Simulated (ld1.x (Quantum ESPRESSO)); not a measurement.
**Building the ultrasoft potential for Fm (Z = 100) (BLYP, scalar-relativistic).**

```
Element                 : fermium
Generator               : ld1.x (Quantum ESPRESSO) 7.5
Type                    : ultrasoft
Functional              : BLYP
Relativity              : scalar-relativistic
Frozen core             : [Xe] 4f14 5d10
Valence charge          : 22
Reference configuration : 5f12 6s2 6p6 6d0 7s1 7p0 (charge +1)
Partial waves           : 6s (bound): rcut 1.60, rcutus 1.75 bohr; 7s (bound): rcut 1.60, rcutus 1.75 bohr; 6p (bound): rcut 2.65, rcutus 2.80 bohr; 7p (bound, empty): rcut 2.65, rcutus 2.80 bohr; 6d (bound, empty): rcut 2.65, rcutus 3.10 bohr; 6d channel at 3.1 Ry: rcut 2.65, rcutus 3.10 bohr; 5f (bound): rcut 1.00, rcutus 1.20 bohr; 5f channel at 0.75 Ry: rcut 1.00, rcutus 1.20 bohr
Local potential         : all-electron potential smoothed inside 0.90 bohr (lloc = -1)
Core correction         : none
Augmentation charge     : built from norm-conserving waves at rcut, not smoothed further
```

(1) Is a potential produced?

Results:

(1) No. ld1.x (Quantum ESPRESSO) 7.5 stopped with "chargeps: negative rho": the pseudo-density turned negative during the self-consistent test, most likely because a state had been found with a wrong node count and its wave set to zero before. Before that it printed "Warning: n=2, l=1 expected 0 nodes, found 2".

The run behind this lasted 1.4 s of wall time on one thread (processor not recorded).
